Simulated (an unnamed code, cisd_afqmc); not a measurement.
Species: GeBr, charge 1, singlet. GeBr+ (parent SMILES [Ge][Br], singlet).
B3LYP-D3(BJ)/def2-TZVP minimum from the unnamed code:
```
Ge
Br 1 2.2232
```
Charge +1, spin multiplicity 1.

Total energies in aug-cc-pVDZ, 10 correlated electrons, 28 frozen orbitals. UHF or UKS for unpaired electrons; spin-orbit terms are left out. Cores are frozen in correlated methods (noble-gas shells, and filled d and f shells in the p block). No relativity. The Monte Carlo rows (phaseless AFQMC, CISD trial, step 0.005/hartree) carry one-sigma bars that omit the constraint's bias. Outlying blocks are dropped, and bars are widened where a walk drifts. Over all cases where full CI ran beside it in this data, AFQMC minus full CI had a median of +0.1 mEh and passed +0.4 mEh in a tenth of the cases. Spin-orbit terms, left out, reach several kcal/mol for Br and I, and more for heavier atoms. The spin of BrGe+ (parent SMILES [Ge][Br], singlet) was assumed, and the state is the lowest solution found for it.

The bar of a AFQMC/CISD walk is widened from 0.40 to 0.52 mEh, since its error had not levelled off in the blocking analysis, or few joins of blocks were possible.

| method | program | energy (Eh) | minus CCSDTQ (mEh) |
|---|---|---|---|
| HF | unnamed code | -4647.48777 | 207.75 |
| MP2 | unnamed code | -4647.66446 | 31.06 |
| CCSD | unnamed code | -4647.68607 | 9.45 |
| CCSD(T) | unnamed code | -4647.69405 | 1.47 |
| CCSDT(Q) | unnamed code | -4647.69560 | -0.09 |
| CCSDTQ | unnamed code | -4647.69552 | 0.00 |
| AFQMC/CISD | cisd_afqmc | -4647.6958 ± 0.0005 | -0.3 ± 0.5 |

Rough core times of the unnamed code's runs on a shared machine: CCSD(T) under 20 s, CCSDT(Q) 30 s, CCSDTQ 10 min.
